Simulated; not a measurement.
The numbers below are computed, except where a source is named.
Species: Lr24+. Configuration: [Xe] 4f14 5d10 5f1. Level of theory: non-relativistic Kohn-Sham, LDA (Slater exchange, Perdew-Wang correlation), spin-unpolarised, spherical densities, point nucleus; relativity is left out, which matters for an element this heavy (a radial shooting solver on a logarithmic mesh with Libxc functionals).

Unscreened Slater integrals over Kohn-Sham orbitals (eV). Empty in this configuration: 6s.

integral    value
F0(5f,5f)  34.860
F2(5f,5f)  18.213
F4(5f,5f)  12.405
F6(5f,5f)  9.3410
F0(5f,5d)  36.148
F2(5f,5d)  18.902
F4(5f,5d)  12.905
G1(5f,5d)  23.441
G3(5f,5d)  15.061
G5(5f,5d)  10.996
F0(5f,5p)  36.853
F2(5f,5p)  19.245
G2(5f,5p)  18.208
G4(5f,5p)  12.745
F0(5f,5s)  37.181
G3(5f,5s)  14.942
F0(5f,6s)  26.609
G3(5f,6s)  3.9246
F0(5d,5d)  37.665
F2(5d,5d)  20.041
F4(5d,5d)  13.853
F0(5d,5p)  38.470
F2(5d,5p)  20.562
G1(5d,5p)  26.111
G3(5d,5p)  16.712
F0(5d,5s)  38.846
G2(5d,5s)  20.400
F0(5d,6s)  27.103
G2(5d,6s)  3.1186
F0(5p,5p)  39.357
F2(5p,5p)  21.258
F0(5p,5s)  39.765
G1(5p,5s)  27.601
F0(5p,6s)  27.359
G1(5p,6s)  2.6100
F0(5s,5s)  40.192
F0(5s,6s)  27.476
G0(5s,6s)  1.8614
F0(6s,6s)  23.144

Derived for the open shells (J is the average intra-shell exchange parameter used in DFT+U). 5f: F4/F2 = 0.681, F6/F2 = 0.513, J = (286 F2 + 195 F4 + 250 F6)/6435 = 1.548 eV.

Cost: the calculation behind this took 0.11 s (wall time) on one thread (processor not recorded).
